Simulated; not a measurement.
`CO[SiH](C)S` + `[AlH2][SiH2][GeH3]` → `C[SiH](S)[SiH2][AlH2]` + `C[O][GeH3]`  (redistribution)

Program: an electronic-structure code. Geometries: PBE0-D4/def2-TZVP. ΔE: electronic, gas phase. CCSD(T)/CBS is the MP2 limit (def2-TZVPP, def2-QZVPP) plus CCSD(T) − MP2 in def2-TZVPP, frozen cores. DFT in def2-TZVPP. For Ge outer-core shells are correlated without core-valence functions, which leaves a few kJ/mol of doubt a bond. Scalar relativity is left out up to krypton. Each species was taken in one conformer, which may not be the lowest. Close contacts that the SMILES don't draw, and that count in the energies: Al···S 2.52 Å in `C[SiH](S)[SiH2][AlH2]`.

CCSD(T)/CBS gives +59.1 kJ/mol.

Q: Another level gave +55.9 kJ/mol. Which?
A. HF/def2-TZVPP
B. PBE/def2-TZVPP
C. PBE0/def2-TZVPP
D. CCSD(T)/def2-TZVPP

A: D. CCSD(T)/def2-TZVPP 55.9, PBE0 51.7, HF/def2-TZVPP 87.2, PBE 46.6 kJ/mol.

Largest T1 diagnostic among the species: 0.013.

The D4 term adds −9.8 kJ/mol with B3LYP and −5.0 kJ/mol with PBE0; it sums over pairs of atoms, weighted by their polarisabilities, and B3LYP, whose exchange is more repulsive, gets the larger term. In def2-TZVPP, CCSD(T) changes the Hartree–Fock value by −31.3 kJ/mol (the triples alone add −7.1 kJ/mol) and MP2 changes it by −32.9 kJ/mol. From PBE to PBE0 (25 % exact exchange), in def2-TZVPP and without D4, ΔE moves by +5.1 kJ/mol.

B3LYP here is the variant with VWN-RPA as its local correlation; programs differ in this.

CCSD(T)/CBS has its own doubt, a few kJ/mol and more with outer-core shells, so smaller differences from it don't rank the levels.

Wall times of runs on species here (9 to 14 atoms): PBE0-D4/def2-TZVPP single point (4 runs), 1.7 to 8 s each on 2 to 4 threads, plus one NVIDIA H100 GPU for one of the runs; PBE0-D4/def2-TZVP vibrational analysis (3 runs), 64 s to 4.5 min each on 2 to 4 threads. They ran on AMD EPYC 7R13 or Arm Neoverse V2 (where recorded). Some hosts and some GPUs were shared with other jobs. The program was a development build.
